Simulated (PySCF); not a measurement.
Choosing a molecule for a target property.

Each SMILES stands for a single optimised conformer of the isolated species, non-relativistic unless stated. Electronic properties by PySCF.

The conformers computed, where there is a choice (atom-mapped SMILES and torsion angles):
- `[F:1][CH2:2][C@@H:3]1[O:4][C@@H:5]([F:6])[C@H:7]1[CH:8]([Cl:9])[Cl:10]`: F1–C2–C3–O4 66°, C5–C7–C8–Cl9 158°
- `[CH3:1][CH2:2][Si@@H:3]1[Si@H:4]([OH:5])[SiH2:6][Si@H:7]1[C:8]#[N:9]`: C1–C2–Si3–Si4 -64°, H–O5–Si4–Si3 -175°
- `[CH3:1]/[C:2](=[C:3](\[SiH3:4])[CH:5]([Cl:6])[Cl:7])[CH:8]([Cl:9])[Cl:10]`: C2–C3–C5–Cl6 64°, C1–C2–C8–Cl9 -67°
- `[SiH3:1][SiH:2]([SiH3:3])[SiH2:4][c:5]1[n:6][cH:7][cH:8][o:9]1`: Si1–Si2–Si4–C5 61°, Si2–Si4–C5–N6 7°
- `[CH3:1][O:2][CH2:3][Si:4]([SiH3:5])([SiH3:6])[C:7]([CH3:8])=[O:9]`: C1–O2–C3–Si4 -173°, O2–C3–Si4–Si5 173°, C3–Si4–C7–C8 7°

The conformers of `C#C[C@@H]1[SiH2]N[Si@H](O[SiH3])[SiH2]1` aren't listed.

Question: Wanted: HOMO energy above -7.44 eV (PBE0/pcSseg-1) and HOMO–LUMO gap above 6.65 eV (PBE0/pcSseg-1), at GFN2-xTB geometries. Which candidate meets both?
A. `N#C[Si@@H]1[SiH2][Si@@H](O)[Si@H]1CC`
B. `FC[C@@H]1O[C@@H](F)[C@H]1C(Cl)Cl`
C. `C#C[C@@H]1[SiH2]N[Si@H](O[SiH3])[SiH2]1`
D. `C/C(=C(\[SiH3])C(Cl)Cl)C(Cl)Cl`
E. `COC[Si]([SiH3])([SiH3])C(C)=O`
F. `[SiH3][SiH]([SiH3])[SiH2]c1ncco1`

Answer: C. Computed values:
```
                                species  HOMO energy  HOMO–LUMO gap
       FC[C@@H]1O[C@@H](F)[C@H]1C(Cl)Cl     -8.73 eV        8.51 eV
         C/C(=C(\[SiH3])C(Cl)Cl)C(Cl)Cl     -7.96 eV        6.00 eV
   N#C[Si@@H]1[SiH2][Si@@H](O)[Si@H]1CC     -7.49 eV        5.40 eV
       [SiH3][SiH]([SiH3])[SiH2]c1ncco1     -7.38 eV        6.58 eV
C#C[C@@H]1[SiH2]N[Si@H](O[SiH3])[SiH2]1     -7.14 eV        6.72 eV
          COC[Si]([SiH3])([SiH3])C(C)=O     -6.64 eV        5.58 eV
```

Cost: 6 timed runs behind this (PBE0/pcSseg-1 NMR shielding; inputs of 16 to 23 atoms) needed 53 s to 2 min of wall time each (median 64 s), on one thread of Arm Neoverse N1 or Arm Neoverse V2. The hosts were shared with other jobs.
